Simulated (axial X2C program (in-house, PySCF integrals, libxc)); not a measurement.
**CfCN⁺: a free-ion multiplet in an axial field**

Calculated with an axial X2C code built on PySCF integrals: two-component X2C with atomic mean-field Coulomb and Gaunt terms, basis Cf dyall-v3z, C dyall-v3z, N dyall-v3z (cores contracted in-house). Orbitals come from Hartree–Fock averaged over the configuration Cf f10 s0; CI then distributes these electrons over the f, s shells of Cf.

Cf–C–N held linear, bonds 2.389 and 1.160 Å (the second held).

Task: Which level do Hund's rules give for f10, how many Ω levels does it split into, and what is its Landé factor?

Result: S = 2, L = 6, J = 8 (5I8). It gives Ω = 0 to 8, 9 levels. gJ = 3/2 + [S(S+1) − L(L+1)]/[2J(J+1)] = 1.250, so g∥ = 2gJΩ.

The computed levels compare thus:

```tsv
Ω	energy (cm⁻¹)	g∥ computed	2gJΩ
8	0	19.64	20.00
7	267	17.14	17.50
6	378	14.70	15.00
5	433	12.25	12.50
4	485	9.79	10.00
3	547	7.32	7.50
2	612	4.87	5.00
1	661	2.43	2.50
0	680	0.00	0.00
```

The 9 lowest levels are just these Ω; they span 680 cm⁻¹, the lowest has Ω = 8, and the next level lies at 8477 cm⁻¹. Departures of g∥ from 2gJΩ come from intermediate coupling and from mixing with the higher-lying level J − 1 of the term. The computed g∥ is the magnitude of 2⟨Lz + ge Sz⟩.

There is no dynamic correlation: spin–orbit spacings and, for f shells, spacings inside one term are the most reliable numbers, splittings between terms come out too wide, and energies between configurations are not reliable, so the lowest level need not be the ground state of the molecule. At most 4 roots were kept for each Ω > 0 (twice that for Ω = 0) within 2.2 eV of the lowest, so higher up levels can be missing between those listed; levels with Ω > 0 are doubly degenerate and listed once, Ω = 0 levels singly. States that fill the shells left empty in the average are placed too high. The molecule was held linear; bending was not examined.

Timing: the calculation behind this (3 atoms in its input) took 4.6 s of wall time on one thread of Arm Neoverse V1. The host was shared, so the time is rough.
